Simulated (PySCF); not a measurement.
**[Pr(mal)]2+ at several levels of theory**

Computed with PySCF 2.14.0 (density fitting, no spin-orbit coupling) at the geometry relaxed with PBE0:

```xyz
9
[Pr(mal)]2+ (singlet in the valence; each metal's 4f electrons, 2 of them, lie in its core potential, out of spins and levels)
Pr    0.0000    0.0000   -0.6309
O     1.3096    0.0000    1.0570
O    -1.3096    0.0000    1.0570
C     1.2188    0.0000    2.3538
C    -1.2188    0.0000    2.3538
C     0.0000    0.0000    3.0281
H     2.1739    0.0000    2.9017
H    -2.1739    0.0000    2.9017
H     0.0000    0.0000    4.1205
```

```tsv
level	basis	state	HOMO (eV)	gap (eV)	charge on Pr1 (e)	population of f-type functions on Pr1 (polarisation alone where 4f lies in the core)	dipole about the centre of mass (D)	largest force component (eV/Å)
PBE0	Pr lcecp-1-SVP with ECP48, O def2-SVP, C def2-SVP, H def2-SVP	singlet	-16.66	4.45	1.89	0.07	1.28	0.02
PBE0	Pr lcecp-1-TZVP with ECP48, O def2-TZVP, C def2-TZVP, H def2-TZVP	singlet	-16.55	4.46	1.99	0.09	1.28	0.52
```

In the lcecp rows the 4f levels are missing from HOMO and gap, and the state counts the valence alone.

Charges are Mulliken's, which hang on the basis. The relaxation used the grid (50, 194), these runs (75, 302) or, all-electron (x2c bases, spin-free X2C Hamiltonian), (99, 590).

Problem. A further run in the first row's basis gives HOMO (eV) -15.70, gap (eV) 2.66, charge on Pr1 (e) 1.77, population of f-type functions on Pr1 (polarisation alone where 4f lies in the core) 0.07, dipole about the centre of mass (D) 0.74, largest force component (eV/Å) 0.71. Which level was it?
A. HF
B. revPBE

Solution. B. The others give HOMO -18.51 eV (HF).

In the first row's basis the gap widens with exact exchange: 2.7 eV for revPBE (none); 4.5 eV for PBE0 (a fixed share); 9.5 eV for Hartree–Fock (rising or full at long range).

An lcecp potential fixes the number of 4f electrons, so in runs with it no electron can move into or out of that shell.

Run times: 4 timed runs behind this (inputs of 9 atoms) needed 3.1 to 19 s of wall time each, on 2 threads of Arm Neoverse V2. The hosts were shared with other jobs.
